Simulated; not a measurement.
C$_{2}$H$_{5}$BFN (`CN1BC1F`). The species carries charge 0 and has multiplicity 1.

Cartesian coordinates in Å:
```
C -1.116 -0.645 -0.532
N -0.129 0.202 0.063
B 0.349 1.251 0.772
C 1.285 0.184 0.163
F 1.804 -0.832 0.955
H -0.943 -0.733 -1.608
H -2.109 -0.227 -0.363
H -1.071 -1.644 -0.092
H 0.051 2.213 1.392
H 1.878 0.231 -0.750
```

(1) What are the harmonic wavenumbers in cm⁻¹ at PBE0-D4/def2-TZVP (finite differences of forces, unscaled)? (An estimate is asked.)

(2) Is this a minimum?

(3) Give the ideal-gas thermochemistry at 298.15 K and 1 bar (rigid rotor, harmonic oscillator; point group C1, symmetry number 1).

(4) And at 400, 500, 600, 800 and 1000 K?

## Answers

(1) Computed: 135, 171, 272, 410, 545, 716, 797, 910, 948, 1023, 1047, 1133, 1152, 1248, 1351, 1439, 1480, 1492, 1636, 2755, 3046, 3115, 3122, 3146.

(2) Yes, all 24 modes are real.

(3) Zero-point energy 197.9 kJ/mol; H(298) − E = 214.8 kJ/mol; entropy 307.8 J/(mol·K), of which translation 162.3, rotation 105.8, vibration 39.7; G(298) − E = 123.1 kJ/mol.

(4) 
```csv
T (K),H − E (kJ/mol),S (J/mol/K),G − E (kJ/mol)
400,224.5,335.5,90.3
500,235.9,360.9,55.4
600,249.0,384.7,18.1
800,278.9,427.6,-63.2
1000,312.6,465.1,-152.5
```

Wall times of runs on this molecule (10 atoms): PBE0-D4/def2-TZVP relaxation, 82 s; PBE0-D4/def2-TZVP vibrational analysis, 9.2 min. They ran on 2 threads of AMD EPYC. The hosts were shared, and the program was a development build.
